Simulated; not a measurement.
One elementary step

Start structure (C3H7ClMg, singlet), relaxed at PBE0-D4/def2-TZVP:

```
12
angstrom
Mg -0.7502 -0.0090 1.9744
C 0.2044 0.3474 0.1363
C -0.7794 0.6485 -0.9921
C 1.1530 -0.7810 -0.2630
H 0.6227 -1.7261 -0.4227
Cl -1.7460 -0.3852 3.8957
H 0.8097 1.2496 0.3009
H -1.4393 -0.2009 -1.1996
H -0.2524 0.8676 -1.9322
H -1.4194 1.5096 -0.7774
H 1.9279 -0.9683 0.4865
H 1.6689 -0.5524 -1.2069
```

The step: C₃H₇ClMg ([CH3][CH]([CH3])[Mg][Cl]) → C₃H₇ClMg ([CH3][CH][CH2][MgH][Cl]); bonds formed: Mg1–C4, Mg1–H5; bonds broken: Mg1–C2, C4–H5. Program: an electronic-structure code. Basis: def2-TZVPP and def2-QZVPP. Cores are frozen in the correlated methods. The outer core shell of Li, Na, Mg and K is correlated. The def2 sets are not built for correlating such inner shells, so the correlated values are less sure here. Extrapolation: Hartree–Fock as exp(−7.88 √X), correlation as X^−2.97. Energies below are by CCSD(T) at an estimated basis limit (MP2 extrapolated from triple and quadruple zeta, plus CCSD(T) − MP2 in triple zeta).

(1) What are the electronic barrier and the energy of the step, from the start structure to the end structure? (An estimate is asked for; the value comes from the calculation.)

No T1 diagnostic of these runs exceeds 0.012.

Answers

(1) The calculation gives: Barrier 37.71 kcal/mol; step energy 11.53 kcal/mol (uphill); reverse barrier, their difference, 26.18 kcal/mol. Barrier and step energy count from the start structure, the reverse barrier from the end structure.

The saddle point: One imaginary mode of 820i cm⁻¹.
| pair | start (Å) | saddle (Å) | end (Å) |
| --- | --- | --- | --- |
| Mg1–C4 | 3.04 | 2.32 | 2.55 |
| Mg1–H5 | 3.25 | 1.79 | 1.70 |
| Mg1–C2 | 2.10 | 2.20 | 2.77 |
| C4–H5 | 1.10 | 1.66 | 3.21 |

Zero-point energy (harmonic, PBE0-D4): ZPE is 58.55 kcal/mol at the start and 54.98 kcal/mol at the saddle, so the barrier goes from 37.71 to 34.14 kcal/mol.

Labels in which every atom is bracketed show which atoms are joined, not bond orders.

For scale, one of the runs: CCSD(T)/def2-TZVPP, 265 basis functions (an equivalent command: `dft run in.yaml --threads 8`). The run took 68 s on 8 CPU threads (shared host), with 7.1 GiB of host memory at its peak.
